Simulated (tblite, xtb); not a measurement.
C$_{5}$H$_{15}$Si$_{2}$Te, charge +1, singlet, at a GFN2-xTB geometry (a state made from the parent by changing its charge). Base run: GFN1-xTB in xtb.

The xtb input:
```
$ xtb mol.xyz --gfn 1 --chrg 1 --json

# file mol.xyz
23

C      1.95084803     2.23945495     0.80969155
Si     1.99250483     0.39831355     0.36694922
C      3.74316667    -0.30208848     0.42587202
Te     0.16387073    -1.07846258    -0.23598735
Si    -1.89728743     0.59387950    -0.11481422
C     -1.50849125     1.97806375    -1.35965234
C     -3.32893433    -0.52916364    -0.63939321
C     -1.98695200     1.16253066     1.69752908
H      0.93882288     2.62797331     0.88741374
H      2.47401107     2.82694245     0.05725821
H      2.45010685     2.42053276     1.75999029
H      4.41328243     0.25578786    -0.22573038
H      4.15229768    -0.24944174     1.43314636
H      3.76534205    -1.34339194     0.11368850
H     -1.33014580     1.57435102    -2.35255237
H     -0.63912404     2.56655930    -1.08128800
H     -2.35035908     2.65948820    -1.43500874
H     -3.44089075    -1.37546140     0.03382252
H     -4.26926024     0.01511968    -0.63743018
H     -3.18190932    -0.92202446    -1.64240026
H     -2.85232387     1.80084632     1.84739235
H     -2.09068546     0.31477122     2.36927122
H     -1.11130901     1.72451573     2.00959583
```

Programs used: tblite, xtb; a row that names a program was run with it.

The base run was repeated with changes; each row names its change, and settings that it needs were set with it.

```tsv
change	ΔE vs base (kJ/mol)	HOMO-LUMO gap (eV)	G_solv (kcal/mol)	SCF cycles
base	0.00	3.63	-	11
program = tblite; method = gfn1; option = --grad	0.00	-	-	-
alpb = ether	(withheld)	3.67	(withheld)	11
acc = 0.1	0.00	3.63	-	14
alpb = toluene	-126.4	3.66	-30.29	11
program = tblite; method = gfn1; option = (--alpb, water)	-163.3	-	-	-
program = tblite; method = gfn1; option = (--etemp, 2000)	0.00	-	-	-
etemp = 5000	(withheld)	3.67	-	12
program = tblite; method = gfn1; option = (--guess, eeq)	0.00	-	-	-
```

Q: Complete the blanks.

A: 
- alpb = ether, ΔE vs base (kJ/mol): -156.0
- alpb = ether, G_solv (kcal/mol): -37.47
- etemp = 5000, ΔE vs base (kJ/mol): -4.79

ALPB and GBSA are two models with their own fitted parameters for each solvent, which aren't always the measured dielectric constant.
